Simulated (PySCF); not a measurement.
Several molecules and their computed UV-vis stick spectra, shuffled. Computed with TDDFT wB97X-D/def2-SVPD, vertical, gas phase, core orbitals frozen in the response (PySCF). Geometries: GFN2-xTB; one conformer of each isolated species. Triplets are in the Tamm–Dancoff approximation. Ions are computed without counter-ions or solvent.

A. `[c+]1(sccs1)C(C)C`
B. `C=C1C(=O)O[C@@H]1OCF`
C. `N#C[C@@]1(COC=O)O[C@@H]1F`
D. `COC(=O)[C@@]1(C#N)O[C@H]1F`

Lowest singlet levels (six at most, fewer where fewer were computed) with oscillator strengths:

1. 6.02 eV (f 0.001); 7.26 eV (f 0.020); 7.76 eV (f 0.002); 7.88 eV (f 0.021); 7.93 eV (f 0.022); 8.24 eV (f 0.019); T1 5.50 eV
2. 4.77 eV (f 0.124); 5.71 eV (f 0.059); 5.84 eV (f 0.005); 6.23 eV (f 0.000); 6.25 eV (f 0.005); 6.37 eV (f 0.009); T1 3.40 eV
3. 5.01 eV (f 0.000); 6.65 eV (f 0.255); 6.80 eV (f 0.117); 7.14 eV (f 0.024); 7.33 eV (f 0.044); 8.11 eV (f 0.002); T1 4.05 eV
4. 5.79 eV (f 0.001); 7.20 eV (f 0.031); 7.54 eV (f 0.032); 7.68 eV (f 0.066); 7.80 eV (f 0.041); 7.84 eV (f 0.040); T1 5.32 eV

Problem. Match each spectrum to its molecule.

Solution. 1 = C, 2 = A, 3 = B, 4 = D.
- A: S1 at 4.77 eV, HOMO→LUMO (97%); Löwdin shares by element: HOMO carbon 61% or more, sulfur 10% or more (atoms not listed hold the other 29%); LUMO sulfur 46%, carbon 40% or more; HOMO -14.51 and LUMO -5.55 eV.
- B: S1 at 5.01 eV, HOMO→LUMO (93%); Löwdin shares by element: HOMO oxygen 69% or more, carbon 21% or more; LUMO carbon 66% or more, oxygen 12% or more (atoms not listed hold the other 22%); HOMO -10.53 and LUMO -0.24 eV.
- C: S1 at 6.02 eV, HOMO→LUMO+1 (83%), HOMO→LUMO (11%); Löwdin shares by element: HOMO oxygen 73% or more, carbon 12% or more, hydrogen 6% or more; LUMO carbon 37% or more, nitrogen 26%, oxygen 14% or more (atoms not listed hold the other 23%); HOMO -10.87 and LUMO 1.15 eV.
- D: S1 at 5.79 eV, HOMO→LUMO (81%), HOMO→LUMO+1 (9%); Löwdin shares by element: HOMO oxygen 77%, carbon 9% or more; LUMO carbon 44% or more, oxygen 19% or more (atoms not listed hold the other 38%); HOMO -10.96 and LUMO 0.55 eV.

Time and hardware: 4 timed runs behind this (TDDFT wB97X-D/def2-SVPD; inputs of 14 to 17 atoms) took 53 s to 1.8 min of wall time each, on one thread of AMD EPYC or Arm Neoverse V2 (where recorded). Some hosts were shared, so the times are rough.
